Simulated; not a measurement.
Fm67+, configuration [Ar] 3d10 4s2 4p3 (the NIST ground configuration).

All-electron calculation, scalar-relativistic Kohn-Sham, LDA (Slater exchange, VWN5 correlation), spin-polarised, spherical densities, finite nucleus; open shells are filled with parallel spins first (spin-orbit coupling, left out, can overturn this in heavy ions); Fermi nuclear charge, rms radius 5.89 fm (estimated from 0.836 A^(1/3) + 0.57 fm). Program: a radial shooting solver on a logarithmic mesh with Libxc functionals.

Energy parts (hartree):
| part | energy |
|---|---|
| total | -30654.4203 |
| kinetic | 38261.9548 |
| electron-nucleus | -73267.0862 |
| Hartree | 4709.3578 |
| exchange-correlation | -358.6466 |

Orbitals (lengths in bohr, moments of r in powers of bohr; <r^-3> diverges for s and p1/2):
| orbital | occ. | eigenvalue (hartree) | <r^-3> | <r^2> |
|---|---|---|---|---|
| 1s up | 1 | -5395.121 | - | 0.0002052 |
| 1s down | 1 | -5394.916 | - | 0.0002052 |
| 2s up | 1 | -1169.701 | - | 0.003020 |
| 2s down | 1 | -1169.573 | - | 0.003020 |
| 2p up | 3 | -971.8249 | 68550 | 0.002831 |
| 2p down | 3 | -971.6585 | 68530 | 0.002831 |
| 3s up | 1 | -412.6761 | - | 0.01884 |
| 3s down | 1 | -412.4963 | - | 0.01883 |
| 3p up | 3 | -358.0322 | 17940 | 0.02066 |
| 3p down | 3 | -357.8301 | 17950 | 0.02064 |
| 3d up | 5 | -318.3654 | 1847 | 0.01708 |
| 3d down | 5 | -318.1826 | 1848 | 0.01706 |
| 4s up | 1 | -202.0377 | - | 0.07258 |
| 4s down | 1 | -201.2990 | - | 0.07251 |
| 4p up | 3 | -181.6128 | 6479 | 0.08135 |
| 4p down | 0 | -180.8592 | 6487 | 0.08135 |

The highest occupied level is 4p up at -4941.9 eV. Summed over all electrons, <r^2> = 0.7448 bohr^2, which gives a Langevin (diamagnetic) susceptibility term of -0.59 x 10^-6 cm^3/mol. The density falls to 0.001 e/bohr^3 at r = 0.69 bohr. For comparison, the ionisation energy in NIST's Atomic Spectra Database is 4840 eV (theoretical). In exact Kohn-Sham theory the highest level is minus the ionisation energy, but local and semilocal functionals leave it too shallow, through self-interaction and a potential that decays too fast; potentials with the right tail come closer. The electron density at the nucleus is 1.363e+07 e/bohr^3 (large components only).

The calculation behind this took 0.16 s on one thread (processor not recorded).
